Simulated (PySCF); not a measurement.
Computed spectra and the visible range. Vertical TDDFT excitations of isolated species (PySCF; the level stands beside each; core orbitals frozen in the response), one conformer each, no solvent. Atoms past krypton carry core potentials; spin–orbit coupling is left out.

1. `CC(C)[C@@H](C)C=O`
2. `C/C=C(/C)COC`
3. `FCCC[Se][SiH3]`
4. `CC(C)O[Si@@H]([SiH3])P`
5. `[O+]#[C-]->[Ru+]1234([Br])(<-[C-]#[O+])<-[cH]5[cH]->1[cH]->2[cH-]->3[cH]->45`
6. `CC(C)(C)Br`
7. `CC(C)(C)N([Se]Cl)[Se]Cl`

Problem. For which of them does the calculation put a singlet between 380 and 750 nm?

Solution. 5 and 7.

1. (wB97X-D/def2-SVPD on a GFN2-xTB geometry) 296 nm (f 0.000); 163 nm (f 0.026); 161 nm (f 0.028); 161 nm (f 0.014); 153 nm (f 0.028).
2. (wB97X-D/def2-SVPD on a GFN2-xTB geometry) 181 nm (f 0.005); 176 nm (f 0.020); 174 nm (f 0.388); 164 nm (f 0.024); 157 nm (f 0.002).
3. (CAM-B3LYP/def2-SVPD on a PBE0-D3(BJ)/def2-SVP geometry) 250 nm (f 0.004); 222 nm (f 0.021); 193 nm (f 0.015); 186 nm (f 0.001); 181 nm (f 0.006).
4. (PBE0/def2-SVPD on a PBE0-D3(BJ)/def2-SVP geometry) 210 nm (f 0.077); 199 nm (f 0.052); 196 nm (f 0.015); 194 nm (f 0.039); 190 nm (f 0.148).
5. (PBE0/def2-SVPD on a PBE0-D3(BJ)/def2-SVP geometry) 407 nm (f 0.000); 375 nm (f 0.000); 312 nm (f 0.007); 291 nm (f 0.000); 281 nm (f 0.031). S1 lies in the visible range (380 to 750 nm), at 407 nm, dark in the vertical dipole picture (f under 0.0005); light of that wavelength is violet, and its complementary colour is yellow-green; a Tamm–Dancoff triplet lies at 473 nm, without intensity as long as spin–orbit coupling is left out.
6. (wB97X-D/def2-SVPD on a PBE0-D3(BJ)/def2-SVP geometry) 206 nm (f 0.001 summed over 2 states); 160 nm (f 0.182 summed over 2 states); 147 nm (f 0.451); 143 nm (f 0.012 summed over 2 states); 143 nm (f 0.006 summed over 2 states) [of 10 roots; the last level is left out, as the window may have cut its degenerate partner].
7. (wB97X-D/def2-SVPD on a PBE0-D3(BJ)/def2-SVP geometry) 432 nm (f 0.001); 400 nm (f 0.001); 301 nm (f 0.009); 275 nm (f 0.011); 267 nm (f 0.005). 2 computed singlets (S1 to S2) lie in the visible range (380 to 750 nm), the largest f among them at 400 nm, f = 0.0007; light of that wavelength is violet, and its complementary colour is yellow-green; a Tamm–Dancoff triplet lies at 556 nm, without intensity as long as spin–orbit coupling is left out.

Wall time of the runs: TDDFT wB97X-D/def2-SVPD (4 runs, 14 to 19 atoms), 50 s to 9.9 min each; TDDFT CAM-B3LYP/def2-SVPD (15 atoms), 3.4 min; TDDFT PBE0/def2-SVPD (2 runs, 16 to 20 atoms), 8.5 to 13 min each. They ran on one thread of various AMD EPYC, Arm Neoverse and Intel Xeon processors (where recorded). The times give a sense of scale, and aren't a controlled comparison. Some hosts were shared with other jobs, which can slow a run.
